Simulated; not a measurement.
SiEtMe3 (C₅H₁₄Si), relaxed as a singlet with RKS PBE-D4/def2-SVP, starting from the GFN2-xTB geometry. Force threshold 0.02 eV/Å.

Start:

```
atom   x (Å)   y (Å)   z (Å)
  C1  -0.893   0.641   1.066
  C2  -0.416  -0.003   2.363
  C3  -0.111  -1.862  -0.649
  C4   1.897   0.500  -0.356
  C5  -0.708   0.870  -2.027
 Si6   0.050   0.034  -0.489
  H7  -1.960   0.441   0.947
  H8  -0.794   1.724   1.155
  H9  -0.981   0.373   3.215
 H10  -0.541  -1.082   2.325
 H11   0.636   0.211   2.533
 H12   0.407  -2.372   0.157
 H13   0.314  -2.215  -1.584
 H14  -1.150  -2.176  -0.623
 H15   2.447   0.182  -1.237
 H16   2.364   0.032   0.504
 H17   2.030   1.573  -0.259
 H18  -0.633   1.952  -1.969
 H19  -1.758   0.621  -2.139
 H20  -0.199   0.556  -2.933
```

| step | energy (eV) | largest force component (eV/Å) | SCF passes |
| --- | --- | --- | --- |
| 1 | -13274.2219 | 0.883 | 18 |
| 2 | -13274.3576 | 0.302 | 20 |
| 3 | -13274.3692 | 0.064 | 20 |
| 4 | -13274.3698 | 0.014 | 20 |

Force components are those of the run's own axes.

End:

```xyz
20

C    -0.880    0.625    1.060
C    -0.404    0.001    2.380
C    -0.116   -1.849   -0.657
C     1.881    0.496   -0.361
C    -0.708    0.869   -2.022
Si    0.046    0.034   -0.496
H    -1.964    0.421    0.906
H    -0.793    1.735    1.104
H    -0.973    0.380    3.255
H    -0.516   -1.104    2.373
H     0.669    0.215    2.572
H     0.352   -2.372    0.204
H     0.380   -2.214   -1.580
H    -1.182   -2.157   -0.701
H     2.442    0.169   -1.261
H     2.356    0.019    0.522
H     2.010    1.595   -0.263
H    -0.632    1.974   -1.953
H    -1.781    0.610   -2.132
H    -0.187    0.552   -2.950
```

By distances, no bond broke or formed. The bond that changes most is C5–H20, from 1.09 to 1.11 Å (atoms count from 1).

No frequencies were taken in this run, so the end may be a saddle point.

Hardware: 4 threads of Arm Neoverse V1 on a shared host. Wall time 6.5 s.
